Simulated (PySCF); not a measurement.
A series of related molecules.

All values: PBE0/def2-SVPD (PySCF) at PBE0-D3(BJ)/def2-SVP geometries, gas phase, one conformer each. Core orbitals are frozen in the response; Δα² is half the sum of the squared differences of the principal polarisabilities. The calculation is non-relativistic, for germanium too.

Problem. Rank by dipole moment, highest first.
A. `[CH2:1]1[CH2:2][CH:3]([CH:4]2[CH2:5][GeH2:6][CH2:7]2)[CH2:8]1` with C2–C3–C4–C5 69°, C8–C1–C2–C3 1°, C1–C2–C3–C4 118°, C3–C4–C5–Ge6 148°, C4–C5–Ge6–C7 -18°
B. `[GeH3:1][O:2][CH:3]1[CH2:4][GeH2:5][CH2:6]1` with Ge1–O2–C3–C4 173°, O2–C3–C4–Ge5 149°, C3–C4–Ge5–C6 -19°, C4–Ge5–C6–C3 19°, O2–C3–C6–Ge5 -146°
C. `[F:1][C:2]([F:3])([F:4])[S:5][CH:6]1[CH2:7][GeH2:8][CH2:9]1` with C2–S5–C6–C7 172°, S5–C6–C7–Ge8 150°, C6–C7–Ge8–C9 -19°, C7–Ge8–C9–C6 19°, S5–C6–C9–Ge8 -146°
D. `[NH2:1][CH2:2][CH:3]1[CH2:4][GeH2:5][CH2:6]1` with H–N1–C2–C3 63° and 180°, N1–C2–C3–C4 -65°, C2–C3–C4–Ge5 -147°, C3–C4–Ge5–C6 17°, C4–Ge5–C6–C3 -17°, C2–C3–C6–Ge5 148°

Solution. C (2.77 D), D (1.25 D), B (0.97 D), A (0.44 D).

Problem. Rank by HOMO energy, highest first.
A. `NCC1[CH2][GeH2][CH2]1`
B. `FC(F)(F)SC1[CH2][GeH2][CH2]1`
C. `C1CC(C2[CH2][GeH2][CH2]2)C1`

Solution. A (-6.90 eV), B (-7.34 eV), C (-7.48 eV).

All values together:

| SMILES | formula | μ (D) | HOMO (eV) | LUMO (eV) | α (Å³) | Δα (Å³) | electrons | α per electron (Å³) | ΔSCF removal energy (eV) |
| --- | --- | --- | --- | --- | --- | --- | --- | --- | --- |
| C1CC(C2[CH2][GeH2][CH2]2)C1 | C7H14Ge | 0.44 | -7.48 | 0.36 | 16.46 | 6.17 | 88 | 0.187 | 9.11 |
| NCC1[CH2][GeH2][CH2]1 | C4H11GeN | 1.25 | -6.90 | 0.28 | 13.05 | 4.46 | 74 | 0.176 | 9.01 |
| [GeH3][O]C1[CH2][GeH2][CH2]1 | C3H10Ge2O | 0.97 | -7.48 | 0.11 | 15.04 | 5.90 | 100 | 0.150 | 9.23 |
| FC(F)(F)SC1[CH2][GeH2][CH2]1 | C4H7F3GeS | 2.77 | -7.34 | -0.33 | 15.09 | 6.87 | 106 | 0.142 | 9.25 |

Conformers: `[CH2:1]1[CH2:2][CH:3]([CH:4]2[CH2:5][GeH2:6][CH2:7]2)[CH2:8]1` with C2–C3–C4–C5 69°, C8–C1–C2–C3 1°, C1–C2–C3–C4 118°, C3–C4–C5–Ge6 148°, C4–C5–Ge6–C7 -18°; `[NH2:1][CH2:2][CH:3]1[CH2:4][GeH2:5][CH2:6]1` with H–N1–C2–C3 63° and 180°, N1–C2–C3–C4 -65°, C2–C3–C4–Ge5 -147°, C3–C4–Ge5–C6 17°, C4–Ge5–C6–C3 -17°, C2–C3–C6–Ge5 148°; `[GeH3:1][O:2][CH:3]1[CH2:4][GeH2:5][CH2:6]1` with Ge1–O2–C3–C4 173°, O2–C3–C4–Ge5 149°, C3–C4–Ge5–C6 -19°, C4–Ge5–C6–C3 19°, O2–C3–C6–Ge5 -146°; `[F:1][C:2]([F:3])([F:4])[S:5][CH:6]1[CH2:7][GeH2:8][CH2:9]1` with C2–S5–C6–C7 172°, S5–C6–C7–Ge8 150°, C6–C7–Ge8–C9 -19°, C7–Ge8–C9–C6 19°, S5–C6–C9–Ge8 -146°.

Run times: 4 timed runs behind this (TDDFT PBE0/def2-SVPD; inputs of 16 to 22 atoms) took 11 to 19 min of wall time each, on one thread of Intel Xeon at 2.5 GHz. The hosts were shared, so the times are rough.
